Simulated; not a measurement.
System: COSi, charge 0, multiplicity 3. 
Geometry from a B3LYP-D3(BJ)/def2-TZVP optimisation:
```xyz
3

Si     0.0000     0.0000    -1.2357
C      0.0000     0.0000     0.5744
O      0.0000     0.0000     1.7317
```
Charge 0, spin multiplicity 3.

Wanted: vertical electron affinity (to the doublet state of charge -1; a negative value means that the extra electron is unbound and the number depends on the basis; each state is the SCF solution reached for its spin; the UHF <S^2> is 0.95 for the doublet (pure: 0.75); for the doublet T1 is 0.047), in eV. Cores are frozen in MP2, double hybrids, RPA and coupled cluster. Open shells: UHF or UKS. Spin-orbit coupling is left out. Non-relativistic. Anions need diffuse functions: plain sets have none, and the def2-D sets add few, on some elements no p functions. 

```tsv
level	program	vertical electron affinity (eV)
SVWN5/def2-TZVPD	unnamed code	…
PBE/def2-TZVPD	unnamed code	…
r2SCAN/def2-TZVPD	unnamed code	…
B3LYP/def2-TZVPD	unnamed code	1.27
PBE0/def2-TZVPD	unnamed code	1.21
BHLYP/def2-TZVPD	unnamed code	1.08
CAM-B3LYP/def2-TZVPD	unnamed code	1.21
wB97M-V/def2-TZVPD	unnamed code	1.12
wB97X-V/def2-TZVPD	unnamed code	1.19
wB97X/def2-TZVPD	unnamed code	1.19
CCSD/aug-cc-pV(D+d)Z	unnamed code	…
CCSD/aug-cc-pV(T+d)Z	unnamed code	1.19
CCSD(T)/aug-cc-pV(D+d)Z	unnamed code	1.16
CCSD(T)/aug-cc-pV(T+d)Z	unnamed code	1.33
```

Question: What belongs in the gaps?

Answer: 
- SVWN5/def2-TZVPD, vertical electron affinity (eV): 1.46
- PBE/def2-TZVPD, vertical electron affinity (eV): 1.25
- r2SCAN/def2-TZVPD, vertical electron affinity (eV): 1.26
- CCSD/aug-cc-pV(D+d)Z, vertical electron affinity (eV): 1.04
